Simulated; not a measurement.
Values are calculated unless marked as measured or tabulated.
Np II, configuration [Hg] 5f4.25 6p5.75 6d1 7s1 (fractional occupations, a model configuration). Level of theory: scalar-relativistic Kohn-Sham, exchange-only B88, spin-polarised, spherical densities, point nucleus; open shells are filled with parallel spins first (spin-orbit coupling, left out, can overturn this in heavy ions) (a radial shooting solver on a logarithmic mesh with Libxc functionals).

Unscreened Slater integrals over Kohn-Sham orbitals (cm^-1). They are taken over the spin-up orbitals.

\begin{tabular}{lr}
integral & value \\ \hline
F0(6d,6d) & 67662 \\
F2(6d,6d) & 35245 \\
F4(6d,6d) & 23195 \\
F0(6d,7s) & 58673 \\
G2(6d,7s) & 23460 \\
F0(6d,5f) & 83816 \\
F2(6d,5f) & 27882 \\
F4(6d,5f) & 15046 \\
G1(6d,5f) & 18418 \\
G3(6d,5f) & 13104 \\
G5(6d,5f) & 9678.4 \\
F0(6d,6p) & 81000 \\
F2(6d,6p) & 36326 \\
G1(6d,6p) & 37942 \\
G3(6d,6p) & 23657 \\
F0(7s,7s) & 53666 \\
F0(7s,5f) & 66981 \\
G3(7s,5f) & 4998.3 \\
F0(7s,6p) & 65340 \\
G1(7s,6p) & 6760.2 \\
F0(5f,5f) & 142950 \\
F2(5f,5f) & 69604 \\
F4(5f,5f) & 44892 \\
F6(5f,5f) & 32751 \\
F0(5f,6p) & 121450 \\
F2(5f,6p) & 55771 \\
G2(5f,6p) & 40147 \\
G4(5f,6p) & 29021 \\
F0(6p,6p) & 110950 \\
F2(6p,6p) & 60512 \\
\end{tabular}

Derived for the open shells (J is the average intra-shell exchange parameter used in DFT+U). 5f: F4/F2 = 0.645, F6/F2 = 0.471, J = (286 F2 + 195 F4 + 250 F6)/6435 = 5726 cm^-1. 6p: J = F2/5 = 12100 cm^-1. 6d: Racah B = F2/49 - 5 F4/441 = 456.3 cm^-1, C = 35 F4/441 = 1841 cm^-1, C/B = 4.03, F4/F2 = 0.658, J = (F2 + F4)/14 = 4174 cm^-1.

Cost: the run behind this took 0.37 s (wall time) on one thread (processor not recorded).
